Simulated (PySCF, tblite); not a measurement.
C5H8N2O2Si.
Atom-mapped SMILES: `[CH2:1]=[CH:2][c:3]1[n:4][c:5]([O:6][CH2:7][SiH3:8])[n:9][o:10]1` (hydrogens: H11, H12 on C1; H13 on C2; H14, H15 on C7; H16, H17, H18 on Si8)

Geometry (GFN2-xTB, Å), atoms numbered from 1 in this order:
```xyz
18
C5H8N2O2Si angstrom
C      4.3483   -0.3889   -0.3430
C      3.2457   -0.7882    0.2799
C      1.9248   -0.3699   -0.1172
N      0.8059   -0.7095    0.4594
C     -0.1289   -0.0561   -0.2848
O     -1.4075   -0.1483   -0.0090
C     -2.2771    0.5928   -0.8693
Si    -4.0358    0.2479   -0.2139
N      0.3859    0.6463   -1.2676
O      1.7319    0.4449   -1.1639
H      5.3221   -0.7185   -0.0266
H      4.3037    0.2790   -1.1867
H      3.2596   -1.4530    1.1295
H     -2.0014    1.6506   -0.8345
H     -2.1273    0.2642   -1.9016
H     -4.1127    0.7253    1.1643
H     -4.9689    0.9780   -1.0737
H     -4.2771   -1.1905   -0.2828
```

Method used: PBE0/pcSseg-1 in PySCF (dipole) on a GFN2-xTB geometry, gas phase.

Masses are those of the commonest isotopes; rigid-rotor values at the optimised geometry. The values belong to one conformer with, in the numbering `[CH2:1]=[CH:2][c:3]1[n:4][c:5]([O:6][CH2:7][SiH3:8])[n:9][o:10]1`, C1–C2–C3–N4 -179°, N4–C5–O6–C7 180°, C5–O6–C7–Si8 180°.

**Question.** Give the principal moments of inertia and the rotational constants in cm⁻¹.

**Answer.** Ia = 82.49, Ib = 1147.83, Ic = 1221.38 u·Å²; 505379 MHz·u·Å²/I gives 6126, 440.3 and 413.8 MHz, that is A = 0.20435, B = 0.01469, C = 0.01380 cm⁻¹.

**Question.** Classify the top.

**Answer.** A near-prolate asymmetric top. Ray's parameter κ = (2B − A − C)/(A − C) = -0.991; −1 is the prolate and +1 the oblate limit.

**Question.** What does the inertial defect say?

**Answer.** Not planar: Δ = Ic − Ia − Ib = -8.95 u·Å². For a rigid frame Δ = −2 Σ m c², so Σ m c² = 4.48 u·Å² lies off the ab plane: 4.47 from hydrogen and 0.01 from heavier atoms. The atom farthest from that plane is 1.21 Å away.

**Question.** List the rotational levels J(Ka,Kc) to J = 2 (MHz).

**Answer.** Above 0(0,0):
J = 1: 1(0,1) 854, 1(1,1) 6540, 1(1,0) 6567
J = 2: 2(0,2) 2562, 2(1,2) 8222, 2(1,1) 8301, 2(2,1) 25359, 2(2,0) 25359
The levels of one J sum to (2J + 1)J(J + 1)(A + B + C)/3.

**Question.** Which lines would a microwave search look for?

**Answer.** The dipole components are |μa| = 0.80 D, |μb| = 0.37 D, |μc| = 0.02 D. Intensities carry the squares of the components, which stand as 1.00 : 0.21 : 0.00 (a : b : c). Some lines, for components of 0.1 D or more:

```json
{"type": "a", "branch": "R", "J(Ka,Kc)": "1(0,1) ← 0(0,0)", "MHz": "854", "lower level (cm⁻¹)": "0.000"}
{"type": "a", "branch": "R", "J(Ka,Kc)": "2(1,2) ← 1(1,1)", "MHz": "1682", "lower level (cm⁻¹)": "0.218"}
{"type": "a", "branch": "R", "J(Ka,Kc)": "2(0,2) ← 1(0,1)", "MHz": "1708", "lower level (cm⁻¹)": "0.028"}
{"type": "a", "branch": "R", "J(Ka,Kc)": "2(1,1) ← 1(1,0)", "MHz": "1735", "lower level (cm⁻¹)": "0.219"}
{"type": "b", "branch": "Q", "J(Ka,Kc)": "1(1,0) ← 1(0,1)", "MHz": "5712", "lower level (cm⁻¹)": "0.028"}
{"type": "b", "branch": "Q", "J(Ka,Kc)": "2(1,1) ← 2(0,2)", "MHz": "5739", "lower level (cm⁻¹)": "0.085"}
{"type": "b", "branch": "R", "J(Ka,Kc)": "1(1,1) ← 0(0,0)", "MHz": "6540", "lower level (cm⁻¹)": "0.000"}
{"type": "b", "branch": "R", "J(Ka,Kc)": "2(1,2) ← 1(0,1)", "MHz": "7368", "lower level (cm⁻¹)": "0.028"}
{"type": "b", "branch": "Q", "J(Ka,Kc)": "2(2,0) ← 2(1,1)", "MHz": "17058", "lower level (cm⁻¹)": "0.277"}
{"type": "b", "branch": "Q", "J(Ka,Kc)": "2(2,1) ← 2(1,2)", "MHz": "17137", "lower level (cm⁻¹)": "0.274"}
{"type": "b", "branch": "R", "J(Ka,Kc)": "2(2,1) ← 1(1,0)", "MHz": "18793", "lower level (cm⁻¹)": "0.219"}
{"type": "b", "branch": "R", "J(Ka,Kc)": "2(2,0) ← 1(1,1)", "MHz": "18819", "lower level (cm⁻¹)": "0.218"}
```

Its GFN2-xTB frequencies are all real (lowest 27 cm⁻¹). Zero-point vibration and centrifugal distortion are left out. A rigid rotor knows nothing of internal rotation, which can split or shift real lines. Quadrupole hyperfine structure (14N) is left out.

Hardware: an Arm Neoverse N1 with one thread, no GPU, shared host with 64 logical CPUs at a one-minute load of 61. Cost: 81 s wall, 0.88 GiB resident at most. This is the PBE0/pcSseg-1 job that gave the dipole, with the shieldings it also computed.
